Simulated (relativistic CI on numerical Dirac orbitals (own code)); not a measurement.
Inner-shell lines of Rn⁸¹⁺

These numbers are calculated, not measured: Dirac-Coulomb-Breit CI, orbitals from a KLI potential per configuration, a model potential for QED, valence Slater integrals scaled by 0.85 (own radial code, finite nucleus).

Configurations in the expansion: 1s2.2s2.2p, 1s.2s2.2p2, 1s.2s2.2p.3p, 1s2.2s.2p2, 1s.2s.2p3, 1s.2s.2p2.3p. Levels of other configurations are missing.

The table holds the strongest lines. The upper levels have an inner-shell vacancy. Auger decay, open to those above the ionisation limit, is not computed, and radiative decays to configurations outside the model are missing too. Absolute energies can be off by a few tenths of a per cent, and at this charge the scaling can make term splittings too narrow, so close lines can change order. LS names give the leading component, which can be well under half, for lower levels too. Brackets number the levels in order of energy.

| E (eV) | Upper | Lower | A (s⁻¹) | gA (s⁻¹) |
| --- | --- | --- | --- | --- |
| 81909.0 | 1s.2s.2p3 4P°_5/2 [16] | 1s2.2s.2p2 2D_5/2 [5] | 1.53e+16 | 9.17e+16 |
| 81943.1 | 1s.2s.2p3 4P°_5/2 [16] | 1s2.2s.2p2 4P_3/2 [4] | 1.77e+16 | 1.06e+17 |
| 81974.5 | 1s.2s.2p3 4D°_7/2 [23] | 1s2.2s.2p2 4P_5/2 [8] | 2.22e+16 | 1.78e+17 |
| 81976.9 | 1s.2s.2p3 2D°_5/2 [26] | 1s2.2s.2p2 2P_3/2 [9] | 1.36e+16 | 8.17e+16 |
| 81977.3 | 1s.2s.2p3 6S°_5/2 [24] | 1s2.2s.2p2 4P_5/2 [8] | 1.42e+16 | 8.55e+16 |
| 81989.8 | 1s.2s2.2p2 2D_5/2 [12] | 1s2.2s2.2p 2P°_3/2 [3] | 2.26e+16 | 1.36e+17 |
| 81993.8 | 1s.2s.2p3 4P°_3/2 [27] | 1s2.2s.2p2 2S_1/2 [10] | 2.24e+16 | 8.98e+16 |
| 84892.3 | 1s.2s.2p3 2P°_3/2 [17] | 1s2.2s.2p2 4P_1/2 [2] | 2.95e+16 | 1.18e+17 |
| 84906.2 | 1s.2s.2p3 4D°_7/2 [23] | 1s2.2s.2p2 2D_5/2 [5] | 1.02e+16 | 8.14e+16 |
| 85006.3 | 1s.2s.2p3 2D°_3/2 [30] | 1s2.2s.2p2 2D_3/2 [6] | 3.83e+16 | 1.53e+17 |
| 85025.7 | 1s.2s.2p3 2D°_5/2 [26] | 1s2.2s.2p2 2D_5/2 [5] | 3.24e+16 | 1.94e+17 |
| 85029.2 | 1s.2s.2p3 4S°_3/2 [25] | 1s2.2s.2p2 4P_3/2 [4] | 4.30e+16 | 1.72e+17 |
| 85043.7 | 1s.2s.2p3 4P°_3/2 [27] | 1s2.2s.2p2 2D_5/2 [5] | 2.20e+16 | 8.78e+16 |
| 85055.7 | 1s.2s2.2p2 2D_3/2 [15] | 1s2.2s2.2p 2P°_1/2 [1] | 2.78e+16 | 1.11e+17 |
| 85095.4 | 1s.2s.2p3 4P°_5/2 [34] | 1s2.2s.2p2 4P_5/2 [8] | 2.78e+16 | 1.67e+17 |
| 85105.0 | 1s.2s.2p3 2D°_5/2 [31] | 1s2.2s.2p2 2D_3/2 [6] | 1.39e+16 | 8.34e+16 |
| 85123.0 | 1s.2s.2p3 2P°_1/2 [36] | 1s2.2s.2p2 2P_3/2 [9] | 4.97e+16 | 9.95e+16 |
| 85125.5 | 1s.2s2.2p2 2P_3/2 [21] | 1s2.2s2.2p 2P°_3/2 [3] | 5.81e+16 | 2.32e+17 |
| 85182.9 | 1s.2s.2p3 2P°_3/2 [35] | 1s2.2s.2p2 4P_5/2 [8] | 4.22e+16 | 1.69e+17 |
| 85223.2 | 1s.2s.2p3 2P°_3/2 [37] | 1s2.2s.2p2 2P_3/2 [9] | 2.84e+16 | 1.14e+17 |

Time and hardware: the calculation behind this took 0.25 s (wall time) on one thread (processor not recorded).
